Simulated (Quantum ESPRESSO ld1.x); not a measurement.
The numbers below are computed, except where a source is named.
Species: Pa XLII. Configuration: [Kr] 4d10 4f4 (the NIST ground configuration).

Code: ld1.x of Quantum ESPRESSO 7.5. Model: scalar-relativistic Kohn-Sham, LDA (Slater exchange, VWN5 correlation), spin-polarised, spherical densities, point nucleus; open shells are filled with parallel spins first.

Energy parts (eV):
| part | energy |
|---|---|
| total | -712701.6 |
| kinetic | 839664.8 |
| electron-nucleus | -1716739.8 |
| Hartree | 174705.5 |
| exchange-correlation | -10332.2 |

Orbitals (lengths in bohr, moments of r in powers of bohr; <r^-3> diverges for s and p1/2):
[
 {"orbital": "1s down", "occ.": "1", "eigenvalue (eV)": "-114661", "<r^-3>": "-"},
 {"orbital": "1s up", "occ.": "1", "eigenvalue (eV)": "-114661", "<r^-3>": "-"},
 {"orbital": "2s up", "occ.": "1", "eigenvalue (eV)": "-22722.2", "<r^-3>": "-"},
 {"orbital": "2s down", "occ.": "1", "eigenvalue (eV)": "-22721.8", "<r^-3>": "-"},
 {"orbital": "2p up", "occ.": "3", "eigenvalue (eV)": "-19223.7", "<r^-3>": "45350"},
 {"orbital": "2p down", "occ.": "3", "eigenvalue (eV)": "-19223.4", "<r^-3>": "45360"},
 {"orbital": "3s up", "occ.": "1", "eigenvalue (eV)": "-6958.63", "<r^-3>": "-"},
 {"orbital": "3s down", "occ.": "1", "eigenvalue (eV)": "-6952.02", "<r^-3>": "-"},
 {"orbital": "3p up", "occ.": "3", "eigenvalue (eV)": "-5982.51", "<r^-3>": "11070"},
 {"orbital": "3p down", "occ.": "3", "eigenvalue (eV)": "-5975.61", "<r^-3>": "11090"},
 {"orbital": "3d up", "occ.": "5", "eigenvalue (eV)": "-5130.62", "<r^-3>": "1242"},
 {"orbital": "3d down", "occ.": "5", "eigenvalue (eV)": "-5125.16", "<r^-3>": "1244"},
 {"orbital": "4s up", "occ.": "1", "eigenvalue (eV)": "-2866.34", "<r^-3>": "-"},
 {"orbital": "4s down", "occ.": "1", "eigenvalue (eV)": "-2857.41", "<r^-3>": "-"},
 {"orbital": "4p up", "occ.": "3", "eigenvalue (eV)": "-2525.93", "<r^-3>": "3337"},
 {"orbital": "4p down", "occ.": "3", "eigenvalue (eV)": "-2517.63", "<r^-3>": "3324"},
 {"orbital": "4d up", "occ.": "5", "eigenvalue (eV)": "-2193.73", "<r^-3>": "359.5"},
 {"orbital": "4d down", "occ.": "5", "eigenvalue (eV)": "-2185.48", "<r^-3>": "357.7"},
 {"orbital": "4f up", "occ.": "4", "eigenvalue (eV)": "-1868.52", "<r^-3>": "87.10"},
 {"orbital": "4f down", "occ.": "0", "eigenvalue (eV)": "-1858.85", "<r^-3>": "86.86"}
]

The highest occupied level is 4f up at -1868.5 eV. The density falls to 0.001 e/bohr^3 at r = 0.97 bohr. Spin moment in Bohr magnetons: 4. Summed over all electrons, <r^2> = 3.133 bohr^2, which gives a Langevin (diamagnetic) susceptibility term of -2.48 x 10^-6 cm^3/mol.

Cost: the calculation behind this needed 0.86 s on one thread (processor not recorded).
